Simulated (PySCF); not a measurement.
# Cost of excited-state runs on `O=CO[C@@H]1[C@H](O)[C@@H]1F`, C$_{4}$H$_{5}$FO$_{3}$

Geometry (Å), atoms numbered from 1 in this order:
```xyz
13

O     2.0413   -2.0038    0.4069
C     1.4212   -1.3654    1.2020
O     0.5202   -0.4298    0.9388
C     0.2508   -0.1513   -0.4166
C    -0.3495    1.2074   -0.7128
O    -0.5404    2.1264    0.2890
C    -1.2063   -0.0302   -0.8063
F    -2.1212   -0.2184    0.1832
H     1.5116   -1.4556    2.2959
H     0.9469   -0.6235   -1.0998
H    -0.0610    1.7018   -1.6314
H    -0.8517    1.6668    1.0809
H    -1.5661   -0.4240   -1.7475
```

PySCF with density fitting, on 1 thread of an Arm Neoverse V1, shared host. Command: `OMP_NUM_THREADS=1 python excited_run.py task.json out`

Question: How long does this run take, and how much memory?
- circular dichroism and optical rotation, BHandHLYP/def2-SVPD; 16 states

Answer: 
| run | level | basis functions | wall time | peak memory (GiB) |
| --- | --- | --- | --- | --- |
| circular dichroism and optical rotation | BHandHLYP/def2-SVPD | 212 | 71 s | 0.86 |

Times from a shared host are rough.
